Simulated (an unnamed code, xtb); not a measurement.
One start, two levels: C2H8OSi, drawn as CO[SiH2]C.

```xyz
12

O     -0.8273     0.7881     0.0190
Si     0.4409    -0.3881    -0.0420
C      0.2317    -1.5936     1.3670
C     -0.6542     1.6865    -1.0478
H      1.7469     0.2770     0.0844
H      0.3818    -1.1223    -1.3153
H      1.0434    -2.3488     1.3304
H      0.2781    -1.0467     2.3311
H     -0.7506    -2.1011     1.2762
H     -0.7322     1.1710    -2.0319
H      0.3093     2.2386    -0.9640
H     -1.4678     2.4393    -1.0070
```
Charge 0, spin multiplicity 1.

With GFN2-xTB in xtb 6.7.1 the first stationary point (minimum) lies 8.21 kcal/mol below the start; the intended bonds are there; point group Cs.

Question: What does PBE0/def2-TZVP, restricted in the unnamed code give from the same start?

Answer: The same connectivity: the first stationary point (minimum) lies 4.67 kcal/mol below the start; the intended bonds are there; point group Cs.
Bonds (Å): O1–Si2 1.646, O1–C4 1.407, Si2–C3 1.856, Si2–H5 1.493, Si2–H6 1.493, C3–H7 1.093, C3–H8 1.092, C3–H9 1.092, C4–H10 1.097, C4–H11 1.097, C4–H12 1.092; angles (°): Si2–O1–C4 122.7, O1–Si2–C3 107.6, O1–Si2–H5 109.8, O1–Si2–H6 109.8, C3–Si2–H5 111.2, C3–Si2–H6 111.2, H5–Si2–H6 107.2, Si2–C3–H7 110.3, Si2–C3–H8 110.8, Si2–C3–H9 110.8, H7–C3–H8 108.2, H7–C3–H9 108.2, H8–C3–H9 108.4, O1–C4–H10 111.6 (the first ones only). PBE0: Another start of this set ends 22.6 kcal/mol lower at this level (C[SiH](C)O; Cs). Bonds are judged by distance (1.2 times the sum of covalent radii, 1.32 for bridging hydrogen, 1.5 where pieces are held stiffly; atoms across a flat four-ring of two O, N, S or halogen bridges, and doubly bridged s-block atoms, are not joined).
